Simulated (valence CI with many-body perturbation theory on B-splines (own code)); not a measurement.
Energy levels of Cm91+

Method: relativistic CI+MBPT: three valence electrons over a frozen Dirac-Fock core [He], radial functions for each j: 11 s, 11 p, 10 d, 8 f, 5 g, 2 h, with the one-electron correlation potential Σ1, the two-electron term Σ2, the three-electron term Σ3, Breit, model QED; selected CI, second order for the rest, scaled by the run's own slope (own B-spline code, finite nucleus).

The last digits are not significant, and no measured levels were compared; by estimate large intervals hold to a few tenths of a per cent, small ones and those within an open d or f shell to about a per cent.

Levels 1 to 45 of 201, with energies above the lowest level, (2s^2 2p1/2) J=1/2. "Leading %" is the weight of the configuration and term that name the level; weights of strongly mixed levels are sums over their largest components and can fall short. In the jj column 3d3/2^4 stands for four electrons in 3d with j = 3/2. Lifetimes count E1, E2, E3, M1 and M2 decay at the calculated energies, and are blank where another channel may lead or the interval is too uncertain; long ones can be off by a factor of two.

```tsv
No.	Configuration	Term	J	E (eV)	Leading %	Lifetime	g	Second component	Leading jj
1	2s2 2p	2P°	1/2	0	100		0.572		2s^2 2p1/2 (100 %)
2	2s 2p2	4P	1/2	439	46	18.8 ps	1.940	33 % 2s 2p2 2S	2s 2p1/2^2 (100 %)
3	2s2 2p	2P°	3/2	5049	99	702 fs	1.270		2s^2 2p3/2 (99 %)
4	2s 2p2	4P	3/2	5359	89	403 fs	1.583	8 % 2s 2p2 2D	2s 2p1/2 2p3/2 (100 %)
5	2s 2p2	2D	5/2	5402	65	34.3 ps	1.264	35 % 2s 2p2 4P	2s 2p1/2 2p3/2 (100 %)
6	2s 2p2	2D	3/2	5515	60	5.28 fs	0.950	39 % 2s 2p2 2P	2s 2p1/2 2p3/2 (100 %)
7	2s 2p2	2P	1/2	5516	67	5.02 fs	1.276	32 % 2s 2p2 4P	2s 2p1/2 2p3/2 (100 %)
8	2p3	2P°	3/2	5961	49	7.03 fs	1.276	27 % 2p3 2D°	2p1/2^2 2p3/2 (99 %)
9	2s 2p2	4P	5/2	10427	65	21.6 fs	1.393	35 % 2s 2p2 2D	2s 2p3/2^2 (100 %)
10	2s 2p2	2S	1/2	10587	67	6.52 fs	1.896	21 % 2s 2p2 4P	2s 2p3/2^2 (100 %)
11	2s 2p2	2P	3/2	10588	57	3.39 fs	1.142	33 % 2s 2p2 2D	2s 2p3/2^2 (100 %)
12	2p3	4S°	3/2	10934	56	3.45 fs	1.410	44 % 2p3 2D°	2p1/2 2p3/2^2 (100 %)
13	2p3	2D°	5/2	10953	100	3.55 fs	1.131		2p1/2 2p3/2^2 (100 %)
14	2p3	2P°	1/2	11042	100	3.33 fs	0.571		2p1/2 2p3/2^2 (100 %)
15	2p3	2P°	3/2	16049	50	2.30 fs	1.265	28 % 2p3 2D°	2p3/2^3 (100 %)
16	2s2 3s	2S	1/2	20143	98	865 as	1.963		2s^2 3s (98 %)
17	2s2 3p	2P°	1/2	20280	97	22.6 fs	0.635		2s^2 3p1/2 (97 %)
18	2s 2p 3s	4P°	1/2	20436	86	956 as	2.342	13 % 2s 2p 3s 2P°	2s 2p1/2 3s (99 %)
19	2s 2p 3s	4P°	3/2	20469	57	875 as	1.487	43 % 2s 2p 3s 2P°	2s 2p1/2 3s (100 %)
20	2s 2p 3s	2P°	1/2	20522	96	1.03 fs	0.621		2s 2p1/2 3s (99 %)
21	2s 2p 3p	4D	1/2	20551	72	1.44 fs	0.226	22 % 2s 2p 3p 2P	2s 2p1/2 3p1/2 (100 %)
22	2s 2p 3p	4D	3/2	20583	38	579 as	1.041	36 % 2s 2p 3p 2D	2s 2p1/2 3p1/2 (100 %)
23	2s 2p 3p	4P	1/2	20663	44	992 as	1.857	32 % 2s 2p 3p 2S	2s 2p1/2 3p1/2 (99 %)
24	2p2 3s	4P	1/2	20947	44	1.06 fs	1.966	32 % 2p2 3s 2S	2p1/2^2 3s (98 %)
25	2p2 3p	2P°	1/2	21050	47	375 as	0.626	37 % 2p2 3p 4D°	2p1/2^2 3p1/2 (98 %)
26	2s2 3p	2P°	3/2	21772	99	16.6 fs	1.306		2s^2 3p3/2 (99 %)
27	2s2 3d	2D	3/2	21848	98	174 as	0.772		2s^2 3d3/2 (98 %)
28	2s 2p 3p	4P	3/2	22063	32	2.37 fs	1.375	26 % 2s 2p 3p 4D	2s 2p1/2 3p3/2 (100 %)
29	2s 2p 3p	2D	5/2	22099	43	10.1 fs	1.281	40 % 2s 2p 3p 4D	2s 2p1/2 3p3/2 (99 %)
30	2s 2p 3p	2D	3/2	22108	41	1.09 fs	1.220	26 % 2s 2p 3p 2P	2s 2p1/2 3p3/2 (100 %)
31	2s 2p 3p	2P	1/2	22112	45	658 as	1.343	21 % 2s 2p 3p 2S	2s 2p1/2 3p3/2 (100 %)
32	2s 2p 3d	4F°	3/2	22127	67	644 as	0.580	14 % 2s 2p 3d 2D°	2s 2p1/2 3d3/2 (100 %)
33	2s 2p 3d	2F°	5/2	22163	38	1.15 fs	0.966	36 % 2s 2p 3d 4F°	2s 2p1/2 3d3/2 (100 %)
34	2s 2p 3d	2P°	3/2	22184	30	152 as	1.097	26 % 2s 2p 3d 2D°	2s 2p1/2 3d3/2 (100 %)
35	2s 2p 3d	4D°	1/2	22189	51	143 as	0.452	43 % 2s 2p 3d 2P°	2s 2p1/2 3d3/2 (100 %)
36	2s2 3d	2D	5/2	22207	97	215 as	1.176		2s^2 3d5/2 (97 %)
37	2s 2p 3d	4P°	5/2	22491	32	213 as	1.283	31 % 2s 2p 3d 4D°	2s 2p1/2 3d5/2 (100 %)
38	2s 2p 3d	2F°	7/2	22526	43	215 as	1.196	34 % 2s 2p 3d 4F°	2s 2p1/2 3d5/2 (100 %)
39	2s 2p 3d	2D°	3/2	22533	21	287 as	1.185	19 % 2s 2p 3d 2P°	2s 2p1/2 3d5/2 (68 %)
40	2s 2p 3d	2F°	5/2	22541	43	214 as	1.070	28 % 2s 2p 3d 2D°	2s 2p1/2 3d5/2 (100 %)
41	2p2 3p	2P°	3/2	22575	22	455 as	1.258	13 % 2p2 3p 4D°	2p1/2^2 3p3/2 (67 %)
42	2p2 3d	2D	3/2	22621	44	1.10 fs	0.771	31 % 2p2 3d 4F	2p1/2^2 3d3/2 (99 %)
43	2p2 3d	2D	5/2	22987	38	215 as	1.175	17 % 2p2 3d 4D	2p1/2^2 3d5/2 (99 %)
44	2s 2p 3s	4P°	5/2	25503	100	1.33 fs	1.536		2s 2p3/2 3s (100 %)
45	2s 2p 3s	2P°	3/2	25545	74	748 as	1.359	26 % 2s 2p 3s 4P°	2s 2p3/2 3s (100 %)
```

The ionisation energy to 2s2 1S_0 of the next ion comes out as 35201 eV (NIST: 35200 ± 300 eV (theoretical)). All 201 levels together are meant to be complete up to 31638 eV.

Timing: the run behind this took 73 s on one thread of Arm Neoverse V2. The host was shared with other jobs.
